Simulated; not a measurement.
Computed with an electronic-structure code on PBE0-D4/def2-TZVP structures; ΔE is electronic, products minus reactants. CCSD(T)/CBS is the MP2 limit (def2-TZVPP, def2-QZVPP) plus CCSD(T) − MP2 in def2-TZVPP, frozen cores. This one scheme is used for every species. DFT in def2-TZVPP. HSE06 is defined as in plane-wave codes.

`BCC#C` + H₂O → `BO` + `C#CC`  (formal hydrolysis of a B–C bond)

```json
{"level": "B97M-V", "ΔE (kcal/mol)": "-35.3", "difference from CCSD(T)/CBS": "-1.9"}
{"level": "CAM-B3LYP-D4", "ΔE (kcal/mol)": "-36.0", "difference from CCSD(T)/CBS": "-2.6"}
{"level": "ωB97X-V", "ΔE (kcal/mol)": "-34.6", "difference from CCSD(T)/CBS": "-1.2"}
{"level": "BLYP", "ΔE (kcal/mol)": "-36.9", "difference from CCSD(T)/CBS": "-3.5"}
{"level": "r2SCANh", "ΔE (kcal/mol)": "-35.1", "difference from CCSD(T)/CBS": "-1.7"}
{"level": "HSE06", "ΔE (kcal/mol)": "-34.4", "difference from CCSD(T)/CBS": "-1.0"}
{"level": "RPA@PBE/def2-TZVPP", "ΔE (kcal/mol)": "-35.0", "difference from CCSD(T)/CBS": "-1.6"}
{"level": "CCSD/def2-SVP", "ΔE (kcal/mol)": "-40.6", "difference from CCSD(T)/CBS": "-7.2"}
{"level": "HF/def2-TZVPP", "ΔE (kcal/mol)": "-35.9", "difference from CCSD(T)/CBS": "-2.5"}
{"level": "MP2/def2-TZVPP", "ΔE (kcal/mol)": "-34.4", "difference from CCSD(T)/CBS": "-1.0"}
{"level": "SCS-MP2/def2-TZVPP", "ΔE (kcal/mol)": "-35.0", "difference from CCSD(T)/CBS": "-1.6"}
{"level": "CCSD/def2-TZVPP", "ΔE (kcal/mol)": "-34.6", "difference from CCSD(T)/CBS": "-1.2"}
{"level": "HF/def2-QZVPP", "ΔE (kcal/mol)": "-35.8", "difference from CCSD(T)/CBS": "-2.4"}
{"level": "MP2/def2-QZVPP", "ΔE (kcal/mol)": "-33.7", "difference from CCSD(T)/CBS": "-0.3"}
{"level": "SCS-MP2/def2-QZVPP", "ΔE (kcal/mol)": "-34.3", "difference from CCSD(T)/CBS": "-0.9"}
{"level": "MP2/CBS(def2)", "ΔE (kcal/mol)": "-33.2", "difference from CCSD(T)/CBS": "0.2"}
{"level": "CCSD(T)/CBS", "ΔE (kcal/mol)": "-33.4", "difference from CCSD(T)/CBS": "0"}
```

Largest T1 diagnostic among the species: 0.014.

From BLYP to BHLYP (50 % exact exchange), in def2-TZVPP and without D4, ΔE moves by +0.9 kcal/mol. The D4 term adds +0.9 kcal/mol with B3LYP and +0.5 kcal/mol with PBE0; it sums over pairs of atoms, weighted by their polarisabilities, and B3LYP, whose exchange is more repulsive, gets the larger term.

B3LYP here is the variant with VWN-RPA as its local correlation; programs differ in this.

CCSD(T)/CBS has its own doubt, a few kJ/mol and more with outer-core shells, so smaller differences from it don't rank the levels.

Wall-clock times of runs on species here (3 to 9 atoms): CCSD(T)/def2-SVP single point (4 runs), 0.15 to 1.3 s each on 2 to 4 threads; CAM-B3LYP-D4/def2-TZVPP single point (4 runs), 0.25 to 1.6 s each on 2 to 4 threads; wB97X-V/def2-TZVPP single point (4 runs), 0.5 to 3.5 s each on 2 to 4 threads; PBE0-D4/def2-TZVP relaxation (4 runs), 0.8 to 20 s each on 2 to 4 threads; MP2/def2-QZVPP single point, 10 s on 2 threads; CCSD(T)/def2-QZVPP single point (2 runs), 1.4 to 37 s each on 2 threads. They ran on Arm Neoverse V1 or Intel Xeon Platinum 8581C (where recorded). Some hosts were shared with other jobs. The program was a development build.
